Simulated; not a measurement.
Results of a calculation; reference values are marked as such.
Problem. These are the eigenvalues of the occupied orbitals of an atom or ion with whole-number occupations (eV). Level of theory: scalar-relativistic Kohn-Sham, Wu-Cohen GGA, spin-polarised, spherical densities, point nucleus (a radial shooting solver on a logarithmic mesh with Libxc functionals).

1s up: -209185.3
1s down: -209185.3
2s up: -43222.73
2s down: -43222.72
2p up: -31411.53
2p down: -31411.52
3s up: -11656.80
3s down: -11656.79
3p up: -8527.756
3p down: -8527.746
3d up: -6812.380
3d down: -6812.371
4s up: -3382.809
4s down: -3382.796
4p up: -2375.716
4p down: -2375.703
4d up: -1724.081
4d down: -1724.068
4f up: -1132.966
4f down: -1132.953
5s up: -909.4508
5s down: -909.4263
5p up: -572.9623
5p down: -572.9394
5d up: -333.0684
5d down: -333.0398
6s up: -183.1736
6s down: -183.1090
5f up: -115.3946
5f down: -115.3551
6p up: -89.4892
6p down: -89.4209
6d up: -25.4592
6d down: -25.1687
7s up: -22.8180
7s down: -21.9512
7p up: -7.5584
7d up: -0.7467

Which element is it, and in what charge state? The configuration may be excited. Open shells, if any, are filled with parallel spins first.

Solution. Z = 115, moscovium, charge 0: Mc in [Rn] 5f14 6d10 7s2 7p2 7d1. The list shows which subshells hold electrons but not how many an open one holds; the 1s level, -7687.4 hartree, gives Z - s = 124.0 by -(Z - s)^2/2, which with screening and relativity narrows Z to a few neighbours, and the depths of the outer levels then fix element, charge and occupations together.

Time and hardware: the run behind this took 0.85 s of wall time on one thread (processor not recorded).
